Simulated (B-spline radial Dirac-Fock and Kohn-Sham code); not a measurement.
## Radiative decay of the 2s hole in Mc

System: neutral moscovium in the configuration [Rn] 5f14 6d10 7s2 7p3 (predicted ground configuration).

Input of the calculation (task.json; shells as n, l, electrons):

```json
{"items": [{
  "Z": 115,
  "q": 0,
  "cfg": [[1, 0, 2], [2, 0, 2], [2, 1, 6], [3, 0, 2], [3, 1, 6], [3, 2, 10], [4, 0, 2], [4, 1, 6], [4, 2, 10], [4, 3, 14], [5, 0, 2], [5, 1, 6], [5, 2, 10], [5, 3, 14], [6, 0, 2], [6, 1, 6], [6, 2, 10], [7, 0, 2], [7, 1, 3]],
  "A": 290,
  "rrms": 6.1036,
  "do": ["binding", "quiet", "decay"],
  "holes": ["K", "L1", "L2", "L3", "M1", "M2", "M3", "M4", "M5", "N1", "N2", "N3", "N4", "N5", "N6", "N7"]
}]}
```

Launch: `python xray_run.py task.json out`

These are calculated numbers from a radial finite-basis atomic code; the model is a relativistic independent-particle model: LDA orbitals of the hole state, radiative multipoles to third order, Auger rates from the Coulomb interaction with a continuum orbital, Dirac-Fock energies.

```tsv
line	multipole	energy (eV)	width (meV)	share (%)
L1-L3	E1	13559.9	1760	20.4
L1-M1	M1	30950.7	1.16	0.0135
L1-M2	E1	31482.8	3280	37.9
L1-M3	E1	34532.9	1020	11.8
L1-M4	E2	35357.9	239	2.76
L1-M5	E2	35856.4	344	3.98
L1-N2	E1	39383.2	924	10.7
L1-N3	E1	40265.6	411	4.75
L1-N4	E2	40672.8	50.3	0.581
L1-N5	E2	40811.2	80.5	0.930
L1-N6	E3	41345.6	1.52	0.0176
L1-N7	E3	41385.7	1.77	0.0204
L1-O2	E1	41715.9	272	3.14
L1-O3	E1	41970.2	129	1.50
L1-O4	E2	42147.6	12.3	0.142
L1-O5	E2	42183.5	20.0	0.231
L1-P2	E1	–	65.1	0.753
L1-P3	E1	42436.6	28.4	0.329
L1-P4	E2	42494.2	1.86	0.0215
L1-P5	E2	42499.0	2.89	0.0334
L1-Q2	E1	42511.2	4.18	0.0484
L1-Q3	E1	42517.4	1.48	0.0170
```

The listed lines hold 100.0 % of the radiative rate. A dash stands for an energy that rests on an unreliable hole state. The radiative width is 8.65 eV in the length form and 8.76 eV in the velocity form; the two differ because the transition energies are not eigenvalue differences of the potential that gave the orbitals.
